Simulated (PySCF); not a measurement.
Identify the compound

An unknown has the formula C6H12O2Si. Its calculated NMR data are:

$^{1}$H NMR (300 MHz, computed): δ 6.66 (m, 1H), 4.74 (m, 1H), 4.61 (m, 1H), 4.53 (m, 1H), 4.17 (m, 1H), 4.12 (m, 1H), 4.02 (m, 1H), 3.90 (m, 1H), 3.56 (m, 1H), 3.48 (m, 1H), 1.12 (m, 1H), 0.68 (m, 1H).

$^{13}$C{$^{1}$H} NMR (computed): δ 158.5 (CH), 88.4 (CH2), 75.5 (CH2), 72.2 (CH2), 63.8 (CH), 12.3 (CH2).

Theory: PBE0/pcSseg-1 with gauge-including orbitals, geometry from GFN2-xTB, in PySCF (in vacuum, one computed conformer, non-relativistic Hamiltonian).

Referencing at the same level of theory: $^{1}$H (31.72 ppm) and $^{13}$C (186.93 ppm) vs TMS.

Which candidate is it?
A. C[C@H]1C[Si@@](C)(C(=O)O)C1
B. COC(=O)/C=C\[SiH](C)C
C. C=CO[C@@H]1COCC[SiH2]1
D. C[C@@H]1C[C@@](C)(C(=O)O)[SiH2]1
E. CCC(=C=O)C[SiH2]OC
F. C=C(C)O[C@@H]1[SiH2][C@H]1OC

Answers

C. 

Rings plus π bonds: 2 (1 ring in the answer). 6 carbon signals for 6 carbons: no two carbons are equivalent. Carbon types of the structure: 2 × CH, 4 × CH2, leaving 2 H on heteroatoms. δC 158.5: alkene carbon bearing oxygen; an sp2 carbon further deshielded by the attached heteroatom. δC 88.4: β carbon of an enol-ether or enamine type C=C; the O or N lone pair pushes π density onto this β carbon and shields it. δC 75.5, 72.2: sp3 CH2 bonded to O; deshielded by the electronegative neighbour. δC 63.8: sp3 CH bonded to O and Si; deshielded by the electronegative neighbour. δH 4.17, 4.12: hydrogen on a β carbon of an enol-ether or enamine type C=C; lone-pair donation from O or N shields it, upfield of ordinary alkene protons.

The others: C[C@H]1C[Si@@](C)(C(=O)O)C1 would give 5 carbon signals, not 6; C=C(C)O[C@@H]1[SiH2][C@H]1OC would give 8 signals for carbon-bound and other non-exchanging H, not 12; CCC(=C=O)C[SiH2]OC would give 5 signals for carbon-bound and other non-exchanging H, not 12; COC(=O)/C=C\[SiH](C)C would give 5 carbon signals, not 6; C[C@@H]1C[C@@](C)(C(=O)O)[SiH2]1 would give 7 signals for carbon-bound and other non-exchanging H, not 12.

Shifts are as computed. Against solution values, carbons near 30 ppm lie about +3 ppm off and those near 130 ppm about +5 ppm. Of 1309 compounds with measured shifts, 239 miss one by over three times the rms of a fit or turn the order of signals round; such compounds aren't used in these exercises. Multiplicities follow the n + 1 count of equivalent neighbours, as no J values were calculated; m marks all less simple cases, F and P coupling included.

Time and hardware: 6 timed runs behind this (PBE0/pcSseg-1 NMR shielding; inputs of 21 atoms) needed 54 s to 2.5 min of wall time each (median 86 s), on one thread of various Arm Neoverse and Intel Xeon processors. The hosts were shared with other jobs, which can slow a run.
